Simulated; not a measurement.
`C=C[SiH](F)O[SiH3]` → `C=C` + `F[Si]O[SiH3]` at 400 K and 1 bar (silylene formation by 1,1-elimination).

Calculated with an electronic-structure code (gas phase, PBE0-D4/def2-TZVP geometries, no zero-point term in ΔE). CBS: MP2 limit from def2 TZ/QZ plus the TZ coupled-cluster correction, frozen cores. This one scheme is used for every species. Each species was taken in one conformer, which may not be the lowest.

| species | CCSD(T)/CBS energy (Eh) | H − E (kJ/mol) | S (J/(mol·K)) |
| --- | --- | --- | --- |
| `C=C[SiH](F)O[SiH3]` | -833.58428 | 264.1 | 451.2 |
| `C=C` | -78.48111 | 149.4 | 232.7 |
| `F[Si]O[SiH3]` | -755.04483 | 112.6 | 369.2 |

H − E and S are ideal-gas, rigid-rotor, harmonic terms from PBE0-D4/def2-TZVP, for one conformer and one mirror image of each species. 1 Eh = 2625.50 kJ/mol, R = 8.31446 J/(mol·K).

By hand: ΔE, ΔH, ΔS and ΔG.

ΔE = (-78.48111) + (-755.04483) − (-833.58428) = 0.05834 Eh = 153.2 kJ/mol. Δ(H − E) = 149.4 + 112.6 − 264.1 = -2.1, so ΔH = 151.1 kJ/mol. ΔS = 232.7 + 369.2 − 451.2 = 150.7 J/(mol·K). ΔG = 151.1 − 400 × (150.7)/1000 = 90.8 kJ/mol.

By hand: the equilibrium constant, and the temperature at which ΔG would vanish if ΔH and ΔS stayed fixed.

log₁₀ K = −ΔG/(RT ln 10) = -11.9. ΔG = 0 at ΔH/ΔS = 1003 K.

The number of gas molecules changes by +1, which sets the sign of ΔS. A doubt of 5 kJ/mol in ΔE shifts log₁₀ K by 0.7 here. Other conformers and mirror images would add mixing entropy, several J/(mol·K) or more a flexible species. Modes under 60 cm⁻¹, often nearly free rotors, make the harmonic entropy too high. These are equilibria of isolated gas molecules and say nothing of rates. Largest T1 diagnostic: 0.014 (customary marks: 0.02 for closed shells, 0.045 for open ones).

Wall times of runs on species here (6 to 13 atoms): PBE0-D4/def2-TZVP relaxation (3 runs), 2.9 to 84 s each on 2 threads, plus one NVIDIA H100 GPU for one of the runs; PBE0-D4/def2-TZVP vibrational analysis (3 runs), 12 to 80 s each on 2 threads, plus one NVIDIA H100 GPU for one of the runs. The processor was AMD EPYC 7R13 (where recorded). Some hosts and some GPUs were shared with other jobs. The program was a development build.
